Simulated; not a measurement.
Species: Th III. Configuration: [Rn] 5f1 6d1.

All-electron calculation, scalar-relativistic Kohn-Sham, r2SCAN, spin-polarised, spherical densities, finite nucleus; open shells are filled with parallel spins first (spin-orbit coupling, left out, can overturn this in heavy ions); meta-GGA in the generalised Kohn-Sham scheme; Fermi nuclear charge, rms radius 5.7848 fm. Program: a radial shooting solver on a logarithmic mesh with Libxc functionals.

Energy parts (eV):
part                       energy
total                  -719359.29
kinetic                 837637.40
electron-nucleus      -1812538.65
Hartree                 267888.26
exchange-correlation    -12346.30

Orbitals (lengths in bohr, moments of r in powers of bohr; <r^-3> diverges for s and p1/2; r(max) is where P^2 peaks):
orbital  occ.  eigenvalue (eV)       <r^4>    r(max)  <r^-3>      <r^2>
1s down     1        -110045.3   2.204e-07  0.008451       -  0.0002786
1s up       1        -110045.3   2.204e-07  0.008451       -  0.0002786
2s up       1        -20449.45  0.00003049   0.04994       -   0.004173
2s down     1        -20449.42  0.00003049   0.04994       -   0.004173
2p up       3        -17122.39  0.00002718   0.04242   43300   0.003690
2p down     3        -17122.38  0.00002718   0.04242   43300   0.003690
3s up       1        -5145.856    0.001075    0.1411       -    0.02669
3s down     1        -5145.759    0.001075    0.1411       -    0.02669
3p up       3        -4213.320    0.001264    0.1433   10440    0.02841
3p down     3        -4213.219    0.001264    0.1433   10440    0.02841
3d up       5        -3372.499   0.0009765    0.1172    1179    0.02365
3d down     5        -3372.414   0.0009765    0.1172    1179    0.02365
4s up       1        -1308.409     0.02202    0.3149       -     0.1240
4s down     1        -1308.347     0.02202    0.3149       -     0.1241
4p up       3        -1002.332     0.03026    0.3353    2707     0.1439
4p down     3        -1002.288     0.03026    0.3353    2707     0.1439
4d up       5        -682.5217     0.03857    0.3389   277.7     0.1580
4d down     5        -682.4688     0.03857    0.3389   277.6     0.1580
4f up       7        -340.6890     0.04702    0.2970   61.04     0.1612
4f down     7        -340.5915     0.04698    0.2970   61.04     0.1611
5s up       1        -295.7251      0.4207    0.6612       -     0.5471
5s down     1        -295.3791      0.4198    0.6608       -     0.5465
5p up       3        -202.7975      0.6913    0.7330   610.8     0.6943
5p down     3        -202.3185      0.6896    0.7326   612.3     0.6934
5d up       5        -101.4353       1.499    0.8345   50.39     0.9898
5d down     5        -100.7978       1.493    0.8339   50.58     0.9876
6s up       1         -57.1713       10.65     1.428       -      2.725
6s down     1         -56.3670       10.60     1.427       -      2.718
6p up       3         -34.9884       24.18     1.701   97.58      4.056
6p down     3         -33.9822       23.56     1.694   99.26      4.007
6d up       1         -13.9145       133.1     2.385   4.709      9.149
5f up       1         -13.6112       26.41     1.173   4.047      3.441
5f down     0         -12.4426       23.00     1.164   4.246      3.222
6d down     0         -12.1623       133.5     2.328   5.098      8.980

The highest occupied level is 5f up at -13.611 eV. Summed over all electrons, <r^2> = 62.81 bohr^2, which gives a Langevin (diamagnetic) susceptibility term of -49.7 x 10^-6 cm^3/mol. The density falls to 0.001 e/bohr^3 at r = 4.12 bohr. The electron density at the nucleus is 5.725e+06 e/bohr^3 (large components only). For comparison, the ionisation energy in NIST's Atomic Spectra Database is 18.32 eV (semi-empirical). In exact Kohn-Sham theory the highest level is minus the ionisation energy, but local and semilocal functionals leave it too shallow, through self-interaction and a potential that decays too fast; potentials with the right tail come closer. The spin density at the nucleus is -14.52 e/bohr^3 (1s 0.08, 2s -0.64, 3s -2.03, 4s 3.25, 5s -10.48, 6s -4.70).

Cost: the calculation behind this needed 0.28 s of wall time on one thread (processor not recorded).
